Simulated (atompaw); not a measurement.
## chromium PAW (atompaw): all-electron and pseudo phase curves

| Quantity | Value |
| --- | --- |
| Element | Cr (Z = 24) |
| Generator | atompaw 4.2.0.5 |
| Type | PAW |
| Functional | PBE |
| Relativity | scalar-relativistic |
| Frozen core | [Ar] |
| Valence charge | 6 |
| Reference configuration | 3d5 4s0 4p0 (charge +1) |
| Partial waves | 4s (bound, empty): rc 2.35 bohr; 4s channel at 0.1 Ry: rc 2.35 bohr; 4p (bound, empty): rc 2.35 bohr; 4p channel at -0.05 Ry: rc 2.20 bohr; 3d (bound): rc 2.35 bohr; 3d channel at -0.05 Ry: rc 2.30 bohr |
| Local potential | troulliermartins scheme with l = 3 at 0.5 Ry, radius 2.05 bohr |
| Core correction | smooth core density matched at 1.20 bohr |
| Augmentation charge | besselshape compensation charge, radius 2.05 bohr; PAW radius 2.35 bohr; waves and projectors: custom polynom2 7 10 vanderbiltortho |

The phase is arctan(r·u′/u) with u = r·R(r), unwrapped; energies in Ry, scanned from -3 to 5 Ry. A pole is an energy at which the radial function vanishes at the test radius. The pseudo phase is shifted by a multiple of π to meet the all-electron one at the reference energy, and phase errors are pseudo minus all-electron; the curves can meet again beyond the range given. Levels narrower than the energy grid can be missing from the lists of poles. n/a: not evaluated, since a narrow level or a reset projector energy made the automatic matching unsafe.

Problem. For each channel, where are the poles, and over which energies does the pseudopotential scatter like the atom?

Solution.

```tsv
channel	radius (bohr)	reference energy (Ry)	poles, all-electron	poles, pseudo	unbroken range about the reference energy with phases within 0.05 rad	phase error 1 Ry above the reference energy (rad)
s	2.37	-0.73	2.48	2.48	the whole range	+0.000
p	2.37	-0.44	3.54	4.58	n/a	n/a
d	2.37	-0.73	-0.40	-0.40	below 1.4	+0.000
```

Note: ghost state, extra bound levels that the all-electron valence spectrum of the same l lacks: s at -65.1 eV. A true bound ghost makes a file unfit for plane-wave use.

Phases in the s channel:

```
E (Ry)  all-electron  pseudo
 -3.00         1.254   1.255
 -2.76         1.231   1.232
 -2.52         1.204   1.204
 -2.28         1.171   1.171
 -2.04         1.128   1.128
 -1.80         1.072   1.072
 -1.56         0.997   0.997
 -1.32         0.889   0.889
 -1.08         0.729   0.729
 -0.84         0.478   0.478
 -0.60         0.103   0.103
 -0.36        -0.347  -0.347
 -0.12        -0.728  -0.728
  0.12        -0.984  -0.984
  0.36        -1.149  -1.149
  0.60        -1.259  -1.259
  0.84        -1.337  -1.337
  1.08        -1.395  -1.395
  1.32        -1.440  -1.440
  1.56        -1.476  -1.476
  1.80        -1.506  -1.506
  2.04        -1.531  -1.532
  2.28        -1.554  -1.554
  2.52        -1.574  -1.575
  2.76        -1.593  -1.593
  3.00        -1.610  -1.611
  3.24        -1.627  -1.628
  3.48        -1.644  -1.645
  3.72        -1.660  -1.663
  3.96        -1.677  -1.680
  4.20        -1.695  -1.699
  4.44        -1.714  -1.720
  4.68        -1.736  -1.744
  4.92        -1.759  -1.770
```

Run time: the atompaw run behind this took 2.6 s (wall time) on one thread (processor not recorded).
